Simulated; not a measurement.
Method: Dirac Kohn-Sham, PBEsol, spin-unpolarised, spherical densities, point nucleus; open shells fill j = l - 1/2 first; computed with a radial shooting solver on a logarithmic mesh with Libxc functionals. Each species is in its NIST ground configuration. Rank Bh4+, Re4+, Mn4+, Tc4+ by radius at which the density is 0.001 e/bohr^3 (bohr), largest first.

Answer. Bh4+ 3.37, Re4+ 3.16, Tc4+ 3.02, Mn4+ 2.53.

Timing: 8 timed runs behind this took 0.09 to 0.27 s of wall time each (median 0.17 s), on one thread (processor not recorded).
